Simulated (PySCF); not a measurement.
# Pa(70+) (protactinium, charge +70) across methods

[Ar] 3d3, high-spin 4F determinant. Calculation: PySCF 2.14, in an uncontracted even-tempered set (17 s from 22 bohr⁻², ratio 2.5; 13 p from 29 bohr⁻², ratio 2.5; 7 d from 29 bohr⁻², ratio 2.5; 4 f from 100 bohr⁻², ratio 2.7; 3 g from 160 bohr⁻², ratio 2.7); scalar relativity by spin-free X2C-1e.

| method | E (hartree) | mean ε 3p α (eV) | mean ε 3p β (eV) | mean ε 3d α (eV) | Σ⟨r²⟩ (bohr²) | ⟨S²⟩ |
| --- | --- | --- | --- | --- | --- | --- |
| LDA | -21707.09 | -9174.9 | -9151.6 | -8404.8 | 0.2799 | 3.750 |
| r2SCAN | -21723.14 | -9190.0 | -9162.0 | -8417.7 | 0.2797 | 3.750 |
| UHF | -21719.63106 | -9283.7 | -9232.3 | -8501.2 | 0.2797 | 3.750 |
| BHandHLYP | -21722.91 | -9231.6 | -9194.3 | -8455.6 | 0.2797 | 3.750 |
| PBE0 | -21722.78 | -9204.7 | -9174.7 | -8431.6 | 0.2797 | 3.750 |
| PBE | -21723.48 | -9177.8 | -9154.6 | -8407.8 | 0.2797 | 3.750 |

Q: Estimate the same row for M06.

A: E (hartree) = -21723.46; mean ε 3p α (eV) = -9205.8; mean ε 3p β (eV) = -9176.9; mean ε 3d α (eV) = -8431.8; Σ⟨r²⟩ (bohr²) = 0.2796; ⟨S²⟩ = 3.750.

Spin-orbit coupling is strong in this species (close to jj coupling), so the high-spin LS determinant is a model state, not a physical level.
